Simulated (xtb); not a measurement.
Species: H4Ge, SMILES `[GeH4]` (charge 0, multiplicity 1).

Q: Give a relaxed geometry from xtb 6.7.1 with GFN2-xTB.

A: The molecule relaxes to a tetrahedron, its only conformer (the small spread in the angles is left over from the optimisation; the atoms follow the SMILES, hydrogens last).
Bonds (Å): Ge1–H2 1.483, Ge1–H3 1.483, Ge1–H4 1.483, Ge1–H5 1.483. Angles (°): H2–Ge1–H3 109.5, H2–Ge1–H4 109.3, H2–Ge1–H5 109.4, H3–Ge1–H4 109.6, H3–Ge1–H5 109.6, H4–Ge1–H5 109.3.
